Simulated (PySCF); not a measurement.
ClSn (SMILES [Cl][Sn+]), charge +1, singlet, geometry from GFN2-xTB (such geometries of metal compounds can be far from the true shape) (core potentials on Sn).

Input for PySCF:
```python
from pyscf import gto, scf, dft

mol = gto.Mole()
mol.atom = '''
    Sn   -0.00000000   -0.00000000   -0.58286497
    Cl    0.00000000    0.00000000    1.71430873
'''
mol.basis = 'def2-tzvp'
mol.ecp = {'Sn': 'def2-tzvp'}
mol.charge = 1
mol.verbose = 4
mol.build()

mf = dft.RKS(mol)
mf.xc = 'pbe0'
mf.kernel()
```

### Question
Predict the total energy from PBE0/def2-TZVP (PySCF).

### Answer
-674.1430 Eh

### Question
Estimate the nuclear repulsion energy that PBE0/def2-TZVP returns for this input.

### Answer
86.1547 Eh

### Question
Give the Mulliken (on the basis functions themselves) charges in atom order at the level PBE0/def2-TZVP.

### Answer
Sn1 1.15, Cl2 -0.15

### Question
What number of basis functions does PBE0/def2-TZVP give?

### Answer
87
